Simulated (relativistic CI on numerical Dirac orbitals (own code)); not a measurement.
Am6+: 5d photoemission

Computed with this model: Dirac-Coulomb-Breit CI, KLI orbitals optimised for each configuration, a model potential for QED, valence Slater integrals scaled by 0.8, multiplet model of photoemission in the sudden approximation; configurations [Rn] 5f3 → [Xe] 4f14 5d9 5f3 6s2 6p6; 300 K; Lorentzian 1.12 eV and Gaussian 0.6 eV FWHM. Energies are those of the free ion, without screening or charge transfer. The energies are binding energies and can lie tens of eV above those of solids. S is read from ⟨S²⟩ = S(S + 1).

free ion: ground-state S = 1.35, centroid 204.75 eV. Peaks (eV, height): 197.8 (73), 199.2 (100), 205.2 (19), 206.6 (20), 209.0 (45), 217.8 (13), 227.2 (12), 229.6 (8).

Strongest unbroadened transitions for free ion:

| Energy (eV) | Relative strength |
| --- | --- |
| 197.36 | 42.1 |
| 197.41 | 46.5 |
| 197.70 | 36.5 |
| 197.98 | 33.4 |
| 198.74 | 20.7 |
| 198.79 | 31.8 |
| 199.19 | 100.0 |
| 199.25 | 56.5 |
| 199.65 | 9.8 |
| 199.71 | 10.0 |
| 199.76 | 10.0 |
| 205.16 | 12.9 |
| 206.50 | 20.6 |
| 208.51 | 11.0 |
| 209.02 | 85.5 |
| 217.82 | 20.7 |
| 227.05 | 25.6 |
| 229.61 | 15.2 |
